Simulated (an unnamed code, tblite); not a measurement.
Cost and result up the ladder for RhCl tetraazaporphyrin (C₁₆H₈ClN₈Rh) (34 atoms). Charge 0, multiplicity 1. Geometry: PBE-D4/def2-SVP.

```csv
atom,x (Å),y (Å),z (Å)
C1,4.205,0.330,0.353
C2,3.861,1.637,0.573
C3,2.407,1.728,0.465
N4,1.710,2.849,0.634
C5,0.386,2.928,0.524
C6,-0.384,4.156,0.698
C7,-1.704,3.839,0.523
C8,-1.773,2.408,0.237
N9,-2.903,1.739,0.023
C10,-2.958,0.436,-0.246
C11,-4.193,-0.303,-0.494
C12,-3.848,-1.610,-0.714
C13,-2.395,-1.701,-0.606
N14,-1.701,-2.828,-0.745
C15,-0.375,-2.902,-0.656
C16,0.394,-4.134,-0.816
C17,1.714,-3.816,-0.641
C18,1.784,-2.383,-0.370
N19,2.913,-1.717,-0.134
C20,2.970,-0.409,0.104
N21,1.913,0.477,0.157
N22,0.505,-1.867,-0.411
N23,-1.896,-0.440,-0.348
N24,-0.488,1.903,0.224
H25,5.197,-0.135,0.344
H26,4.504,2.497,0.787
H27,0.073,5.127,0.921
H28,-2.586,4.487,0.568
H29,-5.184,0.164,-0.496
H30,-4.491,-2.468,-0.939
H31,-0.063,-5.104,-1.040
H32,2.597,-4.464,-0.689
Rh33,0.000,0.001,-0.006
Cl34,-0.192,-0.426,2.218
```

The unnamed code on 2 threads of AMD EPYC 7R13 on a shared host and a share (18 GiB) of an NVIDIA H100 80GB HBM3; xTB runs through tblite. Times are rough, summed over both states, and most runs start from the orbitals of an earlier one. No level here is sound enough to serve as a yardstick. The other state is a triplet at its own geometry.

In the def2 sets Rh takes a core potential; there is no spin–orbit coupling. The xTB rows come from tblite. Correlated methods freeze 29 core orbitals; core or outer-core shells of Rh are correlated, in sets that lack core-valence functions. The rows differ in basis, and correlated rows in double-zeta sets carry the largest basis error. Single mean-field runs in def2-TZVP are fitted with def2-universal-jkfit.

Run but left out: HF/STO-3G, BHLYP-D4/def2-TZVP (singlet: restricted singlet, unstable in another Hartree–Fock run and untested here); HF/def2-SVP, MP2/def2-SVP (singlet: restricted singlet, unstable towards broken spin symmetry).

Correlated methods converge slowly with the basis, most of all in double-zeta sets.

xTB has no spin-polarisation term.

```tsv
level	functions	wall time	triplet − singlet (eV)	remarks
GFN1-xTB	130	–	1.25	–
GFN2-xTB	122	–	1.23	–
r2SCANh-D4/def2-TZVP	869	36 s	0.82	restricted SCF unstable in HF (singlet)
PBE-D4/def2-TZVP (with forces)	869	38 s	0.86	restricted SCF unstable in HF (singlet)
RPA@PBE/def2-SVP	425	40 s	0.89	–
r2SCAN-D4/def2-TZVP	869	43 s	0.80	restricted SCF unstable in HF (singlet)
PBE0-D4/def2-TZVP (with forces)	869	44 s	0.93	restricted SCF unstable in HF (singlet)
B97M-V/def2-TZVP	869	44 s	0.91	restricted SCF unstable in HF (singlet)
```
